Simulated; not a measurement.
Np67+, configuration [Ar] 3d8. Method: Dirac Kohn-Sham, BLYP, spin-unpolarised, spherical densities, finite nucleus; open shells fill j = l - 1/2 first; Fermi nuclear charge, rms radius 5.7436 fm; computed with a radial shooting solver on a logarithmic mesh with Libxc functionals.

Unscreened Slater integrals over Kohn-Sham orbitals (eV). Large and small components are both included.

integral,value
"F0(3d5/2,3d5/2)",186.21
"F2(3d5/2,3d5/2)",96.213
"F4(3d5/2,3d5/2)",62.227
"F0(3d5/2,3d3/2)",189.68
"F2(3d5/2,3d3/2)",97.213
"G2(3d5/2,3d3/2)",94.124
"G4(3d5/2,3d3/2)",60.828
"F0(3d5/2,3p3/2)",172.59
"F2(3d5/2,3p3/2)",82.209
"G1(3d5/2,3p3/2)",85.680
"G3(3d5/2,3p3/2)",57.754
"F0(3d5/2,3p1/2)",184.34
"G3(3d5/2,3p1/2)",66.284
"F0(3d3/2,3d3/2)",193.45
"F2(3d3/2,3d3/2)",98.559
"F0(3d3/2,3p3/2)",175.32
"F2(3d3/2,3p3/2)",81.726
"G1(3d3/2,3p3/2)",82.967
"G3(3d3/2,3p3/2)",55.888
"F0(3d3/2,3p1/2)",187.77
"G1(3d3/2,3p1/2)",103.15
"F0(3p3/2,3p3/2)",164.86
"F2(3p3/2,3p3/2)",81.531
"F0(3p3/2,3p1/2)",174.30
"G2(3p3/2,3p1/2)",80.303
"F0(3p1/2,3p1/2)",186.46

Timing: the run behind this took 0.07 s of wall time on one thread (processor not recorded).
